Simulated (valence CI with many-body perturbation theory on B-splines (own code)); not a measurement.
Values are calculated unless marked as measured or tabulated.
**Level structure of Es94+**

Level of theory: configuration interaction combined with many-body perturbation theory (CI+MBPT): three valence electrons over a frozen Dirac-Fock core [He], radial functions for each j: 11 s, 11 p, 10 d, 8 f, 5 g, 2 h, with the one-electron correlation potential Σ1, the two-electron term Σ2, the three-electron term Σ3, Breit, model QED; selected CI, second order for the rest, scaled by the run's own slope (own B-spline code, finite nucleus).

No measured spectrum was set against this ion. As an estimate, large intervals hold to a few tenths of a per cent, small ones and those within an open d or f shell to about a per cent.

Levels 46 to 90 of 195, with energies above the lowest level, (2s^2 2p1/2) J=1/2. "Leading %" is the weight of the configuration and term that name the level; weights of strongly mixed levels are sums over their largest components and can fall short. In the jj column 3d3/2^4 stands for four electrons in 3d with j = 3/2.

```tsv
No.	Configuration	Term	J	E (× 10³ cm⁻¹)	Leading %	g	Second component	Leading jj
46	2s2p3s	²P°	1/2	227710	89	0.813	11 % 2s2p3s ⁴P°	2s 2p3/2 3s (100 %)
47	2s2p3p	²D	5/2	227760	44	1.266	38 % 2s2p3p ⁴D	2s 2p3/2 3p1/2 (100 %)
48	2s2p3p	⁴P	3/2	227780	45	1.585	27 % 2s2p3p ⁴S	2s 2p3/2 3p1/2 (100 %)
49	2s2p3s	²P°	3/2	227830	82	1.350	17 % 2s2p3s ⁴P°	2s 2p3/2 3s (100 %)
50	2s2p3p	²P	1/2	228850	45	1.256	22 % 2s2p3p ²S	2s 2p3/2 3p1/2 (99 %)
51	2s2p3p	²D	3/2	228860	60	0.943	19 % 2s2p3p ²P	2s 2p3/2 3p1/2 (99 %)
52	2p²3s	⁴P	3/2	230320	88	1.622	9 % 2p²3s ²P	2p1/2 2p3/2 3s (100 %)
53	2p²3s	²D	5/2	230440	66	1.267	34 % 2p²3s ⁴P	2p1/2 2p3/2 3s (100 %)
54	2p²3s	²P	1/2	230450	66	1.266	33 % 2p²3s ⁴P	2p1/2 2p3/2 3s (99 %)
55	2p²3s	²D	3/2	230540	64	0.909	35 % 2p²3s ²P	2p1/2 2p3/2 3s (100 %)
56	2p²3p	⁴P°	1/2	231130	50	1.710	28 % 2p²3p ⁴D°	2p1/2 2p3/2 3p1/2 (100 %)
57	2p²3p	⁴D°	3/2	231160	53	1.089	24 % 2p²3p ²D°	2p1/2 2p3/2 3p1/2 (100 %)
58	2p²3p	²F°	5/2	231230	51	1.000	30 % 2p²3p ²D°	2p1/2 2p3/2 3p1/2 (100 %)
59	2p²3p	²P°	3/2	231960	44	1.266	23 % 2p²3p ²D°	2p1/2 2p3/2 3p1/2 (99 %)
60	2s²4s	²S	1/2	236160	98	1.979		2s^2 4s (98 %)
61	2s²4p	²P°	1/2	236600	98	0.643		2s^2 4p1/2 (98 %)
62	2s2p4s	⁴P°	1/2	238570	78	2.214	20 % 2s2p4s ²P°	2s 2p1/2 4s (100 %)
63	2s2p4s	⁴P°	3/2	238880	57	1.486	43 % 2s2p4s ²P°	2s 2p1/2 4s (100 %)
64	2s2p4p	⁴D	1/2	238960	67	0.356	21 % 2s2p4p ²P	2s 2p1/2 4p1/2 (100 %)
65	2s2p4s	²P°	1/2	238990	89	0.757	11 % 2s2p4s ⁴P°	2s 2p1/2 4s (100 %)
66	2s2p4p	⁴D	3/2	239270	38	1.041	36 % 2s2p4p ²D	2s 2p1/2 4p1/2 (100 %)
67	2s2p4p	⁴P	1/2	239440	41	1.727	30 % 2s2p4p ²S	2s 2p1/2 4p1/2 (100 %)
68	2s2p3p	⁴D	7/2	241580	100	1.373		2s 2p3/2 3p3/2 (100 %)
69	2s2p3p	²P	3/2	241720	55	1.442	32 % 2s2p3p ⁴S	2s 2p3/2 3p3/2 (100 %)
70	2s2p3p	⁴P	5/2	241950	53	1.362	42 % 2s2p3p ²D	2s 2p3/2 3p3/2 (100 %)
71	2s2p3p	²S	1/2	242020	47	1.292	39 % 2s2p3p ²P	2s 2p3/2 3p3/2 (100 %)
72	2s2p3d	⁴D°	5/2	242400	43	1.185	23 % 2s2p3d ²D°	2s 2p3/2 3d3/2 (100 %)
73	2s²4p	²P°	3/2	242440	98	1.317		2s^2 4p3/2 (98 %)
74	2s2p3d	²F°	7/2	242480	48	1.153	42 % 2s2p3d ⁴F°	2s 2p3/2 3d3/2 (100 %)
75	2s2p3d	⁴D°	3/2	242490	43	1.277	39 % 2s2p3d ⁴P°	2s 2p3/2 3d3/2 (100 %)
76	2s2p3d	⁴P°	1/2	242580	81	2.056	16 % 2s2p3d ⁴D°	2s 2p3/2 3d3/2 (100 %)
77	2s²4d	²D	3/2	242690	98	0.787		2s^2 4d3/2 (98 %)
78	2p²4s	⁴P	1/2	242740	44	1.977	32 % 2p²4s ²S	2p1/2^2 4s (98 %)
79	2s2p3p	²D	5/2	242780	70	1.238	17 % 2s2p3p ⁴D	2s 2p3/2 3p3/2 (100 %)
80	2s2p3p	²P	3/2	243020	55	1.203	29 % 2s2p3p ²D	2s 2p3/2 3p3/2 (99 %)
81	2s2p3p	²S	1/2	243080	58	1.701	20 % 2s2p3p ²P	2s 2p3/2 3p3/2 (100 %)
82	2p²4p	²P°	1/2	243100	47	0.642	37 % 2p²4p ⁴D°	2p1/2^2 4p1/2 (98 %)
83	2s2p3d	²F°	5/2	243490	62	0.897	15 % 2s2p3d ⁴F°	2s 2p3/2 3d3/2 (91 %)
84	2s2p3d	²D°	3/2	243530	61	0.878	13 % 2s2p3d ⁴F°	2s 2p3/2 3d3/2 (99 %)
85	2s2p3d	²P°	1/2	243690	72	0.594	23 % 2s2p3d ⁴D°	2s 2p3/2 3d3/2 (100 %)
86	2s²4d	²D	5/2	244090	98	1.185		2s^2 4d5/2 (98 %)
87	2s²4f	²F°	5/2	244270	90	0.848	5 % 2s2p3d ²F°	2s^2 4f5/2 (90 %)
88	2s²4f	²F°	7/2	244830	97	1.129		2s^2 4f7/2 (97 %)
89	2s2p4p	⁴P	3/2	244850	30	1.360	27 % 2s2p4p ⁴D	2s 2p1/2 4p3/2 (100 %)
90	2s2p4d	⁴F°	3/2	245060	56	0.693	16 % 2s2p4d ²D°	2s 2p1/2 4d3/2 (100 %)
```

A run of the calculation behind this needed 1.7 min of wall time on one thread of Arm Neoverse V2. The host was shared with other jobs, which can slow a run.
